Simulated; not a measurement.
Reaction (ligand exchange at the Si–I bond): `Cl[SiH2]I` + CH₃NH₂ → `CN[SiH2]Cl` + HI

Calculated with an electronic-structure code (gas phase, PBE0-D4/def2-TZVP geometries, no zero-point term in ΔE). CCSD(T)/CBS is the MP2 limit (def2-TZVPP, def2-QZVPP) plus CCSD(T) − MP2 in def2-TZVPP, frozen cores. DFT in def2-TZVPP. B3LYP here is the variant with VWN-RPA as its local correlation; programs differ in this. HSE06 is defined as in plane-wave codes. Elements past krypton have def2 core potentials. For I outer-core shells are correlated without core-valence functions, which leaves a few kJ/mol of doubt a bond. Each species was taken in one conformer, which may not be the lowest.

| level | ΔE (kJ/mol) | difference from CCSD(T)/CBS |
| --- | --- | --- |
| LDA (SPW92) | 9.1 | -8.4 |
| PBE-D4 | 19.9 | 2.4 |
| BLYP-D4 | 9.9 | -7.6 |
| r2SCAN-D4 | 15.9 | -1.6 |
| B97M-V | 10.9 | -6.6 |
| PBE0-D4 | 20.0 | 2.5 |
| B3LYP-D4 | 11.1 | -6.4 |
| r2SCANh-D4 | 16.4 | -1.1 |
| r2SCAN0-D4 | 16.9 | -0.6 |
| HSE06-D4 | 20.5 | 3.0 |
| BHLYP-D4 | 12.7 | -4.8 |
| CAM-B3LYP-D4 | 5.0 | -12.5 |
| ωB97X-V | 12.6 | -4.9 |
| PBE | 21.4 | 3.9 |
| revPBE | 25.2 | 7.7 |
| BLYP | 13.2 | -4.3 |
| r2SCAN | 16.8 | -0.7 |
| PBE0 | 21.2 | 3.7 |
| B3LYP | 12.8 | -4.7 |
| r2SCANh | 17.2 | -0.3 |
| r2SCAN0 | 17.7 | 0.2 |
| HSE06 | 21.6 | 4.1 |
| BHLYP | 11.1 | -6.4 |
| CAM-B3LYP | 6.1 | -11.4 |
| LC-ωPBE | 13.6 | -3.9 |
| RPA@PBE/def2-TZVPP | 6.6 | -10.9 |
| HF/def2-SVP | 8.6 | -8.9 |
| MP2/def2-SVP | 7.7 | -9.8 |
| CCSD/def2-SVP | 5.0 | -12.5 |
| CCSD(T)/def2-SVP | 4.9 | -12.6 |
| HF/def2-TZVPP | 12.1 | -5.4 |
| MP2/def2-TZVPP | 15.3 | -2.2 |
| SCS-MP2/def2-TZVPP | 11.9 | -5.6 |
| CCSD/def2-TZVPP | 8.3 | -9.2 |
| CCSD(T)/def2-TZVPP | 8.9 | -8.6 |
| HF/def2-QZVPP | 11.8 | -5.7 |
| MP2/def2-QZVPP | 20.1 | 2.6 |
| SCS-MP2/def2-QZVPP | 16.3 | -1.2 |
| HF/CBS(def2) | 11.7 | -5.8 |
| CCSD/CBS(def2) | 16.8 | -0.7 |
| CCSD(T)/CBS | 17.5 | 0 |

(1) What do rigid-rotor, harmonic-oscillator terms from PBE0-D4/def2-TZVP frequencies (298.15 K, 1 bar) make of the CCSD(T)/CBS value? (An estimate is asked.)

Largest T1 diagnostic among the species: 0.010.

Results:

(1) The program gave: ΔZPE = -12.3 kJ/mol, ΔH = +7.0 kJ/mol, ΔS = -17 J/(mol·K), ΔG = +12.0 kJ/mol.

At CCSD(T), def2-SVP lies −12.6 kJ/mol from the extrapolated value and def2-TZVPP −8.6 kJ/mol. Leaving LDA and LC-ωPBE aside and taking each functional with its dispersion term where it has one, the values spread over 15.5 kJ/mol, from CAM-B3LYP-D4 to HSE06-D4. LDA lies −12.3 kJ/mol from PBE without D4.

CCSD(T)/CBS has its own doubt, a few kJ/mol and more with outer-core shells, so smaller differences from it don't rank the levels.

Wall-clock times of runs on species here (2 to 10 atoms): CCSD(T)/def2-SVP single point (4 runs), 0.35 to 3.8 s each; PBE0-D4/def2-TZVPP single point (4 runs), 0.35 to 3.6 s each; r2SCAN0-D4/def2-TZVPP single point (4 runs), 0.6 to 6.5 s each; CCSD(T)/def2-QZVPP single point, 2.6 s; MP2/def2-QZVPP single point (3 runs), 4.9 to 24 s each; PBE0-D4/def2-TZVP vibrational analysis (4 runs), 3.6 s to 2.5 min each. They ran on 2 threads (processor not recorded). The program was a development build.
